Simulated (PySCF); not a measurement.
```xyz
12

Si     1.6449     0.2220    -0.1339
C     -0.1128    -0.1643    -0.5729
C     -1.2350     0.6050     0.0787
C     -1.0125    -0.8219     0.4439
H      2.1738     1.3562    -0.9400
H      2.5337    -0.9526    -0.3493
H      1.6924     0.5980     1.3067
H     -0.2938    -0.4562    -1.6032
H     -0.9787     1.3638     0.8092
H     -2.0955     0.8483    -0.5319
H     -1.7204    -1.5581     0.0839
H     -0.6041    -1.0393     1.4241
```

Charge 0, multiplicity 1.

Give the Mulliken and meta-Löwdin atomic charges from PBE-D3(BJ)/def2-TZVP // PBE0-D3(BJ)/def2-TZVP (PySCF).


```csv
atom,Mulliken (e),meta-Löwdin (e)
Si1,0.13,0.44
C2,-0.15,-0.34
C3,-0.22,-0.23
C4,-0.22,-0.23
H5,-0.03,-0.09
H6,-0.03,-0.09
H7,-0.04,-0.09
H8,0.11,0.13
H9,0.12,0.12
H10,0.11,0.13
H11,0.11,0.13
H12,0.12,0.12
```
